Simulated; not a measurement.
[nido-7,8-C2B9H12]- (C2H12B9⁻), relaxed as a singlet with RKS r2SCAN-D4/def2-SVP, starting from the GFN2-xTB geometry. Force threshold 0.03 eV/Å.

Start:

Cartesian coordinates in Å:
```
C 0.160 1.260 0.912
B 1.468 -0.059 -0.904
B -0.761 -1.319 0.504
B 0.969 -1.254 0.356
B 0.182 -0.336 1.621
B -1.462 -0.181 -0.672
C 1.393 0.407 0.633
B -1.317 0.307 0.990
B -0.194 0.622 -1.661
B -0.864 1.462 -0.303
B 0.012 -1.108 -1.126
H 0.318 2.058 1.642
H 2.528 -0.249 -1.427
H -1.326 -2.311 0.847
H 1.773 -2.090 0.625
H 0.427 -0.449 2.780
H -2.507 -0.378 -1.213
H 2.291 0.676 1.193
H -2.172 0.585 1.773
H -0.400 0.800 -2.830
H -1.488 2.487 -0.345
H -0.020 -2.003 -1.918
H 0.988 1.073 -1.476
```

```json
{"step": "1", "energy (eV)": "-8350.6550", "largest force component (eV/Å)": "0.932", "SCF passes": "20"}
{"step": "2", "energy (eV)": "-8350.8216", "largest force component (eV/Å)": "0.658", "SCF passes": "20"}
{"step": "3", "energy (eV)": "-8350.8663", "largest force component (eV/Å)": "0.217", "SCF passes": "20"}
{"step": "4 (rejected)", "energy (eV)": "-8350.8552", "largest force component (eV/Å)": "0.229", "SCF passes": "20"}
{"step": "5", "energy (eV)": "-8350.8750", "largest force component (eV/Å)": "0.215", "SCF passes": "21"}
{"step": "6", "energy (eV)": "-8350.8796", "largest force component (eV/Å)": "0.055", "SCF passes": "21"}
{"step": "7", "energy (eV)": "-8350.8800", "largest force component (eV/Å)": "0.014", "SCF passes": "14"}
```

Force components are those of the run's own axes.

End:

Cartesian coordinates in Å:
```
C 0.150 1.261 0.930
B 1.440 -0.056 -0.940
B -0.755 -1.286 0.504
B 0.997 -1.236 0.355
B 0.214 -0.310 1.632
B -1.450 -0.140 -0.689
C 1.399 0.391 0.631
B -1.304 0.340 0.995
B -0.149 0.558 -1.688
B -0.877 1.481 -0.300
B 0.017 -1.130 -1.123
H 0.295 2.043 1.682
H 2.479 -0.250 -1.531
H -1.322 -2.292 0.856
H 1.780 -2.110 0.637
H 0.435 -0.474 2.805
H -2.508 -0.348 -1.240
H 2.309 0.624 1.189
H -2.180 0.570 1.795
H -0.314 0.741 -2.873
H -1.539 2.492 -0.392
H -0.027 -2.052 -1.905
H 0.909 1.182 -1.330
```

By distances, no bond broke or formed. The bond that changes most is B2–B9, from 1.95 to 1.86 Å (atoms count from 1).

No frequencies were taken in this run, so the end may be a saddle point.

Hardware: 4 threads of Arm Neoverse N1 on a shared host. Wall time 66 s.
